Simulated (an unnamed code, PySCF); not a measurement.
Molecule: methanedithione, CS2 (charge 0, singlet). 
Structure (B3LYP-D3(BJ)/def2-TZVP (unnamed code) minimum search):
```xyz
3

S      0.0000     0.0000    -1.5527
C      0.0000     0.0000     0.0000
S      0.0000     0.0000     1.5527
```
Charge 0, spin multiplicity 1.

Total electronic energies in hartree. Correlated levels leave the core frozen; radicals and triplets are spin-unrestricted; no spin-orbit term is included. No relativistic terms. CBS(X,Y): correlation extrapolated as X^-3; Hartree-Fock from the larger set.

 The program attaches cautions to coupled-cluster runs of this state: large difference.

| level | program | energy (Eh) |
|---|---|---|
| RI-HF/cc-pV(Q+d)Z | unnamed code | -832.98050 |
| BP86-D3(BJ)/def2-TZVPD | PySCF + dftd3 | ? |
| HSE06/def2-TZVPD | unnamed code | -834.19065 |
| CAM-B3LYP-D3(BJ)/def2-TZVPD | unnamed code + dftd3 | ? |
| MP2/aug-cc-pV(T+d)Z | unnamed code | ? |
| RI-MP2/cc-pV(Q+d)Z | unnamed code | -833.51246 |
| SCS-MP2/STO-3G | unnamed code | -823.88649 |
| CCSD/cc-pV(Q+d)Z | unnamed code | -833.51923 |
| CCSD(T)/CBS(cc-pV(T+d)Z,cc-pV(Q+d)Z) | unnamed code | -833.5833 |

### Question
Some entries are withheld; supply them.

### Answer

- BP86-D3(BJ)/def2-TZVPD, energy (Eh): -834.62860
- CAM-B3LYP-D3(BJ)/def2-TZVPD, energy (Eh): -834.52744
- MP2/aug-cc-pV(T+d)Z, energy (Eh): -833.47536
